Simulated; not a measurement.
Spin states of [YCl2]+ ([Cl][Y+][Cl]). Each multiplicity (1, 3) was relaxed separately from this start (or a copy with other small noise):

```xyz
3

Y      0.8420    -0.0256     0.7929
Cl     0.7643     0.3209    -1.6439
Cl    -1.6063    -0.2953     0.8510
```

Charge 1. Energies are electronic, without zero-point terms. Only these multiplicities were tried. The multiplicity alone is fixed; the spatial state is the one that the search reached.

### Question
What spin state does B3LYP (VWN5)/def2-TZVP with def2 ECPs (unrestricted) prefer here?

### Answer
Singlet < triplet. The singlet lies lowest; the triplet follows 80.6 kcal/mol above it.

| state | ΔE (kcal/mol) | <S²> | point group | bonding | Hessian |
|---|---|---|---|---|---|
| singlet | 0.0 | 0.00 | C2v | same bonds, bent, 113° | minimum |
| triplet | 80.6 | 2.01 | C2v | same bonds, bent, 66°, with the ligands Cl···Cl only 2.73 Å apart | minimum |

- singlet: distances Y1–Cl2 2.358 Å, Y1–Cl3 2.358 Å; angles at Y1 113°.
- triplet: distances Y1–Cl2 2.509 Å, Y1–Cl3 2.509 Å; angles at Y1 66°.

Spin–orbit coupling is left out, which matters for heavy atoms.
